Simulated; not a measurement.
The numbers below are computed, except where a source is named.
Ge, configuration [Ar] 3d9 4s1 4p4 (not the ground configuration).

Level of theory: scalar-relativistic Kohn-Sham, SCAN, spin-polarised, spherical densities, finite nucleus; open shells are filled with parallel spins first; meta-GGA in the generalised Kohn-Sham scheme; Fermi nuclear charge, rms radius 4.0742 fm (a radial shooting solver on a logarithmic mesh with Libxc functionals).

Energy parts (eV):
total: -57090.011
kinetic: 58127.111
electron-nucleus: -137261.596
Hartree: 24208.873
exchange-correlation: -2164.398

Orbitals (lengths in bohr, moments of r in powers of bohr; r(max) is where P^2 peaks):
orbital  occ.  eigenvalue (eV)       <r^4>   r(max)      <r>   <1/r>
1s up       1        -11005.58  0.00002282  0.03073  0.04701   32.38
1s down     1        -11005.34  0.00002281  0.03073  0.04701   32.38
2s up       1        -1399.587    0.004684   0.1758   0.2098   7.121
2s down     1        -1398.399    0.004672   0.1758   0.2097   7.125
2p up       3        -1222.475    0.003452   0.1413   0.1838   6.966
2p down     3        -1221.474    0.003442   0.1413   0.1837   6.968
3s up       1        -186.8450      0.3098   0.5401   0.6179   2.306
3s down     1        -184.8359      0.3094   0.5409   0.6188   2.300
3p up       3        -131.7974      0.3944   0.5407   0.6385   2.155
3p down     3        -129.7289      0.3910   0.5416   0.6389   2.150
3d up       5         -42.2576      0.9103   0.4982   0.7021   1.838
3d down     4         -39.9343      0.8632   0.4995   0.6989   1.840
4s up       1         -16.9611       31.20    1.661    1.956  0.6710
4p up       3          -7.1627       81.34    1.961    2.418  0.5387
4p down     1          -4.0294       164.2    2.100    2.776  0.4743

The highest occupied level is 4p down at -4.029 eV. Spin moment in Bohr magnetons: 4.

Empty levels of this run are not shown, since the potential may be unsettled where no density lies.

The run behind this took 0.17 s on one thread (processor not recorded).
